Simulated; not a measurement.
Reactions of `CO[BH][ZnH]`.

Gas-phase electronic energies from the program, PBE0-D4/def2-TZVP geometries. CBS: MP2 limit from def2 TZ/QZ plus the TZ coupled-cluster correction, frozen cores. This one scheme is used for every species. DFT in def2-TZVPP. B3LYP here is the variant with VWN-RPA as its local correlation; programs differ in this. Scalar relativity is left out up to krypton. One conformer a species, not always the lowest.

```
                                                     reaction  CCSD(T)/CBS(def2) (kcal/mol)
               `CO[BH][ZnH]` + `CNC` → `C[N](C)[ZnH]` + `BOC`                             ?
       `CO[BH][ZnH]` + `C[SiH2]O` → `C[SiH2][O][ZnH]` + `BOC`                         -26.1
                              `CO[BH][ZnH]` → `C[BH][Zn][OH]`                          -5.4
         `CO[BH][ZnH]` + `CB(C)Cl` → `C[B](C)[ZnH]` + `COBCl`                           4.0
`CO[BH][ZnH]` + `O=CC[SiH2]O` → `O[SiH2][BH][ZnH]` + `COCC=O`                          59.2
                  `CO[BH][ZnH]` + CH₃OH → `C[O][ZnH]` + `BOC`                         -17.1
                  `CO[BH][ZnH]` + CH₃SH → `C[S][ZnH]` + `BOC`                         -28.1
                   `CO[BH][ZnH]` + NH₃ → `[NH2][ZnH]` + `BOC`                             ?
                        `CO[BH][ZnH]` + H₂ → `[ZnH2]` + `BOC`                             ?
```

(1) Fill in the missing values. (An estimate is asked.)

Largest T1 diagnostic: 0.017, for `C[O][ZnH]`.

Answers

(1) The calculation gave: `CO[BH][ZnH]` + `CNC` → `C[N](C)[ZnH]` + `BOC`: -10.0 kcal/mol; `CO[BH][ZnH]` + NH₃ → `[NH2][ZnH]` + `BOC`: -11.9 kcal/mol; `CO[BH][ZnH]` + H₂ → `[ZnH2]` + `BOC`: -10.6 kcal/mol.

Wall times of runs on species here (2 to 11 atoms): PBE0-D4/def2-TZVPP single point (21 runs), 0.05 to 4.6 s each on 2 to 4 threads; PBE0-D4/def2-TZVP vibrational analysis (19 runs), 0.15 s to 2.3 min each on 2 to 4 threads, plus one NVIDIA H100 GPU for one of the runs. They ran on various AMD EPYC, Arm Neoverse and Intel Xeon processors (where recorded). Some hosts and some GPUs were shared with other jobs. The program was a development build.
